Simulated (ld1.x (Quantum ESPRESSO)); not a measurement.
## Transferability test, TM potential for protactinium

ld1.x (Quantum ESPRESSO) 7.5 input, shortened:

```
&input
   title='Pa', zed=91., rel=1, dft='PBE', iswitch=3,
   config='[Rn] 5f2 6d1 7s2 7p0'
 /
 &inputp
   pseudotype=2, tm=.true., lloc=1,
   nlcc=.false.
 /
4
6S  1  0   2.00   0.00  2.65  2.65  0.0
6D  3  2   1.00   0.00  1.68  1.68  0.0
5F  4  3   2.00   0.00  1.65  1.65  0.0
6P  2  1   6.00   0.00  2.30  2.30  0.0
 &test
   configts(1)='5f2 6s2 6p6 6d1 7s2 7p0'
 /
```

Occupied shells without a wave of their own: 7s. They enter only through the test configuration that unscreens the potential.

Energies are relative to the spin-unpolarised reference configuration 5f2 6s2 6p6 6d1 7s2 7p0; without spin polarisation the order of configurations can differ from experiment. Not all tests gave a result: 1 of 7 tests not solved or not reliable. Left out of the table: 5f2 6s2 6p6 6d1 7s0 7p2 (pseudo-atom not self-consistent, printed error -1031 eV).

Q: Give the all-electron excitation energy and the error of the potential for: 5f2 6s2 6p6 6d1 7s1 7p0; 5f2 6s2 6p6 6d1 7s0 7p0; 5f2 6s2 6p6 6d0 7s0 7p0; 5f2 6s2 6p6 6d2 7s0 7p0; 5f2 6s2 6p5 6d1 7s2 7p0; 5f2 6s2 6p6 6d1.5 7s1.5 7p0.

A:

```csv
valence configuration,charge,ΔE all-electron (eV),error AE − PS (meV)
5f2 6s2 6p6 6d1 7s1 7p0,+1,6.588,-1128
5f2 6s2 6p6 6d1 7s0 7p0,+2,18.413,-2884
5f2 6s2 6p6 6d0 7s0 7p0,+3,36.300,-3810
5f2 6s2 6p6 6d2 7s0 7p0,+1,7.989,-2131
5f2 6s2 6p5 6d1 7s2 7p0,+1,26.666,-17
5f2 6s2 6p6 6d1.5 7s1.5 7p0,0,0.914,-427
```

These tests converged, but a pseudo level misses the all-electron one widely, so the file describes the atom poorly there or has found another state: 5f2 6s2 6p6 6d1 7s0 7p0: empty 7s by 2.1 eV; 5f2 6s2 6p6 6d0 7s0 7p0: empty 7s by 2.7 eV. The 7s level has no wave, so the channel is fitted at the deeper level alone: the likely source of the large errors.

Note: ghost state, extra bound levels that the all-electron valence spectrum of the same l lacks: d at -498.8 eV. A true bound ghost makes a file unfit for plane-wave use. The potential misses its own reference levels by up to 0.9 eV.

Time and hardware: the run behind this needed 6.3 s of wall time on one thread (processor not recorded).
